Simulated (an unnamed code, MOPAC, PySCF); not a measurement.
Constitutional and geometric isomers with formula H8N2Si2. Isolated molecules, 0 K electronic values unless said otherwise. One relaxed conformer stands for each flexible species; it need not be the lowest. Strings in code marks are SMILES.

Quantity: vertical ionisation energy (energy after one electron is removed minus that of the parent at the parent's geometry), in eV.

Level 1: B3LYP/6-31G* // PBE0-D4/def2-TZVP (PySCF)
Level 2: PBE/6-31G* // PBE0-D4/def2-TZVP (PySCF)
Level 3: minus the HOMO energy of PM6 // PBE0-D4/def2-TZVP (MOPAC)
Level 4: HF/cc-pVTZ // PBE0-D4/def2-TZVP (unnamed code)

```tsv
species	level 1	level 2	level 3	level 4
`N[SiH2]N[SiH3]`	8.99	8.58	9.90	8.53
```
